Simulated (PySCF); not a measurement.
Spinor energies of U⁸³⁺ (uranium, charge +83)

Start: [He] 2s2 2p5; 2p1/2 filled at m_j = -1/2, +1/2; 2p3/2 filled at m_j = -1/2, +1/2, +3/2. Calculated with PySCF 2.14 in an uncontracted even-tempered set (16 s from 80 bohr⁻², ratio 2.4; 14 p from 100 bohr⁻², ratio 2.4; 5 d from 350 bohr⁻², ratio 2.6; 4 f from 530 bohr⁻², ratio 2.6): generalised Hartree-Fock with the X2C-1e Hamiltonian and a Gaussian nucleus; one run each with spin-orbit coupling (SO) switched off, then screened by Boettger's factors.

```csv
spinor shell,electrons,"ε, spin-free (eV)","ε, screened SO (eV)",weight of nominal j (screened SO),"rms radius, screened SO (bohr)"
1s1/2,2,-125517.6,-125428.9,1.000,0.0153
2s1/2,2,-30349.3,-30324.4,1.000,0.0607
2p1/2,2,-26778.8,-29709.2,1.000,0.0507
2p3/2,3,-26778.8,-25731.5,1.000,0.0597
```

```tsv
quantity	spin-free	screened SO
E (hartree)	-17121.76486	-17225.14739
M_J	3/2	3/2
⟨J²⟩	3.750	3.750
⟨L²⟩	2.000	2.072
⟨S²⟩	0.750	0.822
```

Each row is a mean over spinors that exchange with the open shell spreads.

Breit and QED terms are absent; they matter most for the inner s and p1/2 levels.

Densities and radii are taken from the X2C orbitals without a picture-change correction, which distorts them close to the nucleus.

Without spin-orbit coupling the j labels of p, d and f shells carry no meaning; the spin-free column gives the mean over the occupied spinors of each nl shell.
